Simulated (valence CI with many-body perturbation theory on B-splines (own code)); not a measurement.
**Level structure of Lr⁹⁸⁺**

Level of theory: configuration interaction combined with many-body perturbation theory (CI+MBPT): three valence electrons over a frozen Dirac-Fock core [He], radial functions for each j: 11 s, 11 p, 10 d, 8 f, 5 g, 2 h, with the one-electron correlation potential Σ1 (screened to all orders), the two-electron term Σ2, the three-electron term Σ3, Breit, model QED; selected single and double excitations, second order for the rest, scaled by the run's own slope (own B-spline code, finite nucleus).

The last digits are not significant, and no measured levels were compared; by estimate large intervals hold to a few tenths of a per cent, small ones and those within an open d or f shell to about a per cent.

Levels 181 to 195 of 195, with energies above the lowest level, (2s^2 2p1/2) J=1/2. "Leading %" is the weight of the configuration and term that name the level; weights of strongly mixed levels are sums over their largest components and can fall short, so below about 35 % the name and the second component can differ from the true leading terms, or belong to a minority configuration. In the jj column 3d3/2^4 stands for four electrons in 3d with j = 3/2. Lifetimes count E1, E2, E3, M1 and M2 decay at the calculated energies, and are blank where another channel may lead or the interval is too uncertain; long ones can be off by a factor of two.

| No. | Configuration | Term | J | E (× 10³ cm⁻¹) | Leading % | Lifetime | g | Leading jj |
| --- | --- | --- | --- | --- | --- | --- | --- | --- |
| 181 | 2s 2p 5f | 2F | 7/2 | 300250 | 31 | 1.37 fs | 1.133 | 2s 2p1/2 5f7/2 (100 %) |
| 182 | 2s 2p 5g | 2H° | 9/2 | 300250 | 43 | 2.32 fs | 0.955 | 2s 2p1/2 5g7/2 (100 %) |
| 183 | 2s 2p 5g | 4H° | 7/2 | 300250 | 32 | 2.32 fs | 0.900 | 2s 2p1/2 5g7/2 (100 %) |
| 184 | 2s 2p 5g | 2F° | 5/2 | 300250 | 44 | 2.31 fs | 0.778 | 2s 2p1/2 5g7/2 (100 %) |
| 185 | 2s 2p 5f | 2D | 5/2 | 300260 | 42 | 1.37 fs | 1.105 | 2s 2p1/2 5f7/2 (100 %) |
| 186 | 2s 2p 5g | 2H° | 11/2 | 300480 | 44 | 2.39 fs | 1.124 | 2s 2p1/2 5g9/2 (100 %) |
| 187 | 2s 2p 5g | 4F° | 9/2 | 300480 | 32 | 2.38 fs | 1.106 | 2s 2p1/2 5g9/2 (100 %) |
| 188 | 2s 2p 5g | 2F° | 7/2 | 300480 | 42 | 2.38 fs | 1.073 | 2s 2p1/2 5g9/2 (100 %) |
| 189 | 2p2 5p | 2P° | 3/2 | 302850 | 37 | 1.87 fs | 1.323 | 2p1/2^2 5p3/2 (99 %) |
| 190 | 2p2 5d | 2D | 3/2 | 302940 | 44 | 1.68 fs | 0.788 | 2p1/2^2 5d3/2 (99 %) |
| 191 | 2p2 5d | 2D | 5/2 | 303820 | 38 | 692 as | 1.190 | 2p1/2^2 5d5/2 (99 %) |
| 192 | 2p2 5f | 2F° | 5/2 | 303850 | 43 | 1.34 fs | 0.846 | 2p1/2^2 5f5/2 (99 %) |
| 193 | 2p2 5f | 2F° | 7/2 | 304250 | 39 | 1.38 fs | 1.133 | 2p1/2^2 5f7/2 (99 %) |
| 194 | 2p2 5g | 2G | 7/2 | 304250 | 42 | 2.32 fs | 0.878 | 2p1/2^2 5g7/2 (99 %) |
| 195 | 2p2 5g | 2G | 9/2 | 304480 | 39 | 2.38 fs | 1.101 | 2p1/2^2 5g9/2 (99 %) |

Cost: the calculation behind this needed 91 s on one thread of Arm Neoverse V1. The host was shared, so the time is rough.
